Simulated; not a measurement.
Q: These are the eigenvalues of the occupied orbitals of an atom or ion with whole-number occupations (hartree). Calculated with a radial shooting solver on a logarithmic mesh with Libxc functionals: scalar-relativistic Kohn-Sham, HCTH/407, spin-unpolarised, spherical densities, finite nucleus; Fermi nuclear charge, rms radius of each element as measured or else 0.836 A^(1/3) + 0.57 fm.

| orbital | eigenvalue |
|---|---|
| 1s | -5371.633 |
| 2s | -1042.935 |
| 2p | -834.7929 |
| 3s | -271.0261 |
| 3p | -214.4311 |
| 3d | -172.2303 |
| 4s | -72.62127 |
| 4p | -54.19234 |
| 4d | -38.10291 |
| 4f | -21.92183 |
| 5s | -16.72437 |
| 5p | -10.78608 |
| 5d | -5.24449 |
| 6s | -2.28855 |
| 6p | -0.94364 |
| 5f | -0.22611 |
| 7s | -0.14859 |

Which element is it, and in what charge state? The configuration may be excited.

A: Z = 101, mendelevium, charge 0: Md in [Rn] 5f13 7s2. The list shows which subshells hold electrons but not how many an open one holds; the 1s level, -5371.6 hartree, gives Z - s = 103.6 by -(Z - s)^2/2, which with screening and relativity narrows Z to a few neighbours, and the depths of the outer levels then fix element, charge and occupations together.

Cost: the calculation behind this took 0.16 s on one thread (processor not recorded).
